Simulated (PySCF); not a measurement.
NMR data simulated for an unnamed compound:

$^{1}$H NMR (400 MHz, computed): δ 7.56 (m, 1H), 7.12 (m, 1H), 5.91 (dq, J = 11.3, 1.5 Hz, 1H), 5.79 (m, 1H), 5.49 (dtq, J = 14.7, 9.2, 1.3 Hz, 1H).

$^{13}$C{$^{1}$H} NMR (computed): δ 168.9 (CH, t, J = 10.1 Hz), 144.6 (CH), 136.2 (CH2), 121.3 (CH, t, J = 38.3 Hz).

PySCF 2.14.0 with density-fitted response routines calculation with J couplings at B3LYP/pcJ-1 (spin–dipole term only in couplings to heteroatoms), shielding tensors at PBE0/pcSseg-1 (GIAO) and PBE0-D3(BJ)/def2-SVP structure; one averaged value for each set of equivalent atoms, no relativistic terms, one computed conformer, gas phase.

References, each an isolated molecule treated in the same way: $^{1}$H (σ = 31.27 ppm), $^{13}$C (σ = 184.41 ppm) vs TMS.

Problem. Which of these does the molecule contain: an ester, a three-membered ring, a vinyl group CH=CH2, a tert-butyl group, a non-aromatic C=C double bond?

Solution. 
- An ester: no.
- A three-membered ring: no.
- A vinyl group CH=CH2: yes (δC 136.2, 144.6; δH 5.91 (dq), 5.79 (m), 7.56 (m)).
- A tert-butyl group: no.
- A non-aromatic C=C double bond: yes.

The data belong to SMILES C=C/C=C\B(F)F, C₄H₅BF₂; they needn't prove each group on their own.

Carbon signals by region: 1 in the far downfield region (above 160 ppm), 3 in the sp2 and nitrile region (100–160 ppm). Above 160 ppm: 168.9, alkene CH.

A carbon bonded to boron is broadened by the quadrupolar boron nucleus and is often missing from a measured spectrum. C–F couplings over four or more bonds (about 3 Hz to the para carbon of a fluoroarene) are left out. Splittings below 1 Hz are ignored in the labels, and close J values are merged. Unscaled 3J(H,H) at this level run about 10 % above measured values. Shifts are as computed. Against solution values, carbons near 30 ppm lie about +2 ppm off and those near 130 ppm about +5 ppm. Of 1211 compounds with measured shifts, 218 miss one by over three times the rms of a fit or turn the order of signals round; such compounds aren't used in these exercises.

Wall-clock times with 12 atoms in the input: PBE0/pcSseg-1 NMR shielding, 9.7 s; B3LYP/pcJ-1 indirect spin-spin coupling, 28 s. They ran on one thread (processor not recorded). The times give a sense of scale, and aren't a controlled comparison.
